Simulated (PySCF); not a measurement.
F₂Sn, charge +1, doublet (typed; the unrestricted solution is spin-contaminated), at a GFN2-xTB geometry (such geometries of metal compounds can be far from the true shape) (a state made from the parent by changing its charge; the spin is typed, not shown lowest) (core potentials on Sn).

PySCF was given this input:
```python
from pyscf import gto, scf

mol = gto.Mole()
mol.atom = '''
    Sn    0.000000    0.000000    0.000000
    F    -0.000000   -0.000000   -2.208865
    F     0.000000    0.000000    2.208865
'''
mol.basis = 'def2-svp'
mol.ecp = {'Sn': 'def2-svp'}
mol.charge = 1
mol.spin = 1
mol.verbose = 3
mol.build()

mf = scf.UHF(mol)
mf = mf.density_fit(auxbasis='def2-universal-jkfit')
mf.kernel()
```

What does this run give for the <S^2>, HOMO energy?


| Property | Value |
|---|---|
| <S^2> | 0.949 |
| HOMO energy | -17.34 eV |

These values belong to the state on which the SCF converged, which isn't shown to be the lowest.
